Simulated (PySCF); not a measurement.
**Computed structure and properties of RaCl2**

System: RaCl2 (singlet); start: template (C2v). Method: PySCF 2.14.0, RKS PBE0, Ra CRENBL with ECP78, Cl def2-SVP; non-relativistic Hamiltonian with scalar-relativistic core potentials where named; density fitting; no spin-orbit coupling.

Input of the relaxation:

```python
mol = gto.M(atom='''
Ra     0.00000     0.00000    -0.28638
Cl     2.70790    -0.00000     0.92552
Cl    -2.70790     0.00000     0.92552''',
    basis={'Ra': 'CRENBL', 'Cl': 'def2-SVP'},
    ecp={'Ra': 'CRENBL'},
    charge=0, spin=0)
mf = dft.RKS(mol, xc='PBE0')
mf.grids.atom_grid = (50, 194)
mf = mf.density_fit()  # fitting sets: Ra AutoAux, Cl def2-universal-JKFIT
mf.conv_tol = 1e-08; mf.max_cycle = 55
mf.kernel(dm0)  # dm0: converged density of the start geometry
# quasi-Newton relaxation in Cartesian coordinates to a largest gradient under 0.00045 Eh/bohr, steps kept in the point group
```

Run from Python with OMP_NUM_THREADS=2; the lines above give its settings. Where DIIS fails, smearing, a level shift and second-order steps follow.
It took 80 s on 2 threads of Arm Neoverse V2, on a shared host, from the converged density of the start.

Course of the relaxation:

| step | energy above end (eV) | largest force component within the symmetry (eV/Å) |
| --- | --- | --- |
| 0 | 0.1395 | 0.853 |
| 1 | 0.0379 | 0.507 |
| 2 | -0.0019 | 0.186 |
| 3 | -0.0041 | 0.030 |
| 4 | -0.0039 | 0.030 |
| 5 | -0.0037 | 0.028 |
| 6 | -0.0036 | 0.027 |
| 7 | -0.0034 | 0.025 |
| 29 | -0.0007 | 0.009 |
| 30 | -0.0005 | 0.008 |
| 31 | -0.0004 | 0.007 |
| 32 | -0.0003 | 0.007 |
| 33 | -0.0001 | 0.006 |
| 34 | 0.0000 | 0.006 |
(The steps between are left out.)

Relaxed geometry (C2v):

```xyz
3

Ra    0.0000    0.0000   -0.3197
Cl    2.5253    0.0000    0.9422
Cl   -2.5253    0.0000    0.9422
```

```tsv
contact	Å
Ra1–Cl2 (Cl)	2.823
Ra1–Cl3 (Cl)	2.823
```

On the finer grid (75, 302):

```yaml
HOMO: -7.14 eV
LUMO: -2.13 eV
Dipole_about_the_centre_of_mass: 7.54 D
Set_of_Mulliken_populations_of_Ra1_outside_the_core_potential: s 2.12, p 6.16, d 0.67
D3_BJ_dispersion_energy_not_in_the_energies: -0.058 eV
```

```tsv
atom	Mulliken (e)	Löwdin (e)	spin (e)
Ra1	1.05	0.64	0.00
Cl2	-0.52	-0.32	0.00
Cl3	-0.52	-0.32	0.00
```

On the grid (50, 194), as all that follows. Harmonic modes: a minimum within the noise of the softest modes; lowest 38 cm⁻¹ (negative: unstable), highest 273 cm⁻¹, zero-point energy 0.036 eV.

Taking off one Cl (charge -1, singlet; the rest: singlet) in vacuum, both parts rigid, costs 7.40 eV; the small basis without counterpoise inflates it. Most of it is the attraction of opposite charges; other ways to part are cheaper, and one spin state was tried for the rest.

Rigid scan of Cl along the line from its metal:

```
distance to Cl2 (Å)  energy (eV)
               2.52        0.527
               2.62        0.206
               2.72        0.046
               2.82        0.000
               2.92        0.037
               3.02        0.130
               3.22        0.416
               3.52        0.948
               3.92        1.658
               4.42        2.412
```

One start shape was tried, so this needn't be the lowest isomer.
